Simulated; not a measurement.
Input (HSE06/def2-TZVPD):

Input:
```yaml
crystal:
  periodic: [false, false, false]
  atoms:
    - {symbol: Sn, position_ang: [-0.00000000, -0.00000000, -0.00000000]}
    - {symbol: H, position_ang: [0.62512032, -0.47874728, 1.49682175]}
    - {symbol: H, position_ang: [-0.36569028, 1.62694844, -0.28241660]}
    - {symbol: H, position_ang: [-0.25943004, -1.14820116, -1.21440515]}
basis:
  gaussian:
    orbitals: def2-TZVPD
hamiltonian:
  xc: {name: HSE06}
total_charge: 1
output: {forces: true}
```

Output:

```
WARN dft: RAYON_NUM_THREADS=1 ignored (pool sized by the plan → 1); use --threads N
Functional definition: HSE06
integrals: 0.02 GiB planned
641 factors; their error is unknown
integrals: 0.05 GiB planned
89 factors; integrals over basis functions are off by at most 1.9e-6 eV
mean field: 0.21 GiB planned
mean field evaluation 1: about -5870.6482 eV, gradient 1.1e1 eV
mean field evaluation 2: about -5871.0392 eV, gradient 2.5e0 eV
mean field evaluation 4: about -5871.0643 eV, gradient 2.2e-1 eV
mean field evaluation 8: about -5871.1343 eV, gradient 1.5e-3 eV
mean field -5871.13425513 eV, -215.7602042783 hartree, gradient 3.0e-5 eV, S^2 0.000000; 0 other end points of the search recorded, 0 dependent functions left out
the calculation of the forces begins
reference -5871.13429372 eV, -215.7602056963 hartree; 12, 12 occupied and 71, 71 virtual orbitals, 641 factors
Total energy: -5871.13429372 eV, -215.7602056963 hartree
Atom 0 at    -0.000000    -0.000000    -0.000000 Å, force    -0.000022     0.000017    -0.000052 eV/Å
Atom 1 at     0.625120    -0.478747     1.496822 Å, force    -0.025737     0.019711    -0.061626 eV/Å
Atom 2 at    -0.365690     1.626948    -0.282417 Å, force     0.015065    -0.066952     0.011667 eV/Å
Atom 3 at    -0.259430    -1.148201    -1.214405 Å, force     0.010694     0.047225     0.050011 eV/Å
Dipole moment:    -0.000001     0.000001    -0.000002 e Å
```
